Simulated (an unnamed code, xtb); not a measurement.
GFN2-xTB against B3LYP (VWN5)-D3(BJ) for H6O3Si3 (SMILES O1[SiH2]O[SiH2]O[SiH2]1), multiplicity 1. Each level is taken at its own relaxed geometries (xtb for GFN2-xTB; the unnamed code for the rest; where no basis is named, def2-TZVP; DFT functionals carry a dispersion term only where D3 is named).

The structure compared is the lowest at B3LYP (VWN5)-D3(BJ) among those that both levels reach and that pass the checks made (modes over 15 cm⁻¹, clear bonding, no singlet with degenerate open orbitals and, where defined, T1 under 0.022 for singlets or 0.03 for open shells and <S²> within 0.1 of the pure value). Its geometry at B3LYP (VWN5)-D3(BJ):

```xyz
12

Si     1.7372    -0.0001     0.0000
O      0.7667    -1.3022     0.2618
Si    -0.8687    -1.4753     0.2944
O     -1.5336     0.0001     0.0000
Si    -0.8684     1.4754    -0.2944
O      0.7670     1.3021    -0.2618
H      2.5690     0.2398     1.1941
H      2.5690    -0.2402    -1.1941
H     -1.2834    -2.4196    -0.7600
H     -1.2860    -1.9441     1.6291
H     -1.2857     1.9444    -1.6291
H     -1.2830     2.4198     0.7600
```
Charge 0, spin multiplicity 1.

```json
[
 {"quantity": "mean O–Si bond (Å)", "GFN2-xTB": "1.626", "B3LYP (VWN5)-D3(BJ)": "1.645", "GFN2-xTB − B3LYP (VWN5)-D3(BJ)": "-0.019"},
 {"quantity": "mean Si–H bond (Å)", "GFN2-xTB": "1.454", "B3LYP (VWN5)-D3(BJ)": "1.475", "GFN2-xTB − B3LYP (VWN5)-D3(BJ)": "-0.021"},
 {"quantity": "highest mode (cm⁻¹)", "GFN2-xTB": "2351", "B3LYP (VWN5)-D3(BJ)": "2268", "GFN2-xTB − B3LYP (VWN5)-D3(BJ)": "+83"},
 {"quantity": "harmonic zero-point energy (kcal/mol)", "GFN2-xTB": "40.57", "B3LYP (VWN5)-D3(BJ)": "43.08", "GFN2-xTB − B3LYP (VWN5)-D3(BJ)": "-2.51"}
]
```

The ab initio and DFT runs are restricted. Only some starts were tried; other isomers or loose complexes may lie lower. Modes are matched by rank, not by symmetry. 

B3LYP (VWN5)-D3(BJ) is itself an approximate functional, so these are differences between two approximations. Differences are taken before rounding.
Bonds are judged by distance (1.2 times the sum of covalent radii, 1.32 for bridging hydrogen, 1.5 where pieces are held stiffly; atoms across a flat four-ring of two O, N, S or halogen bridges, and doubly bridged s-block atoms, are not joined).
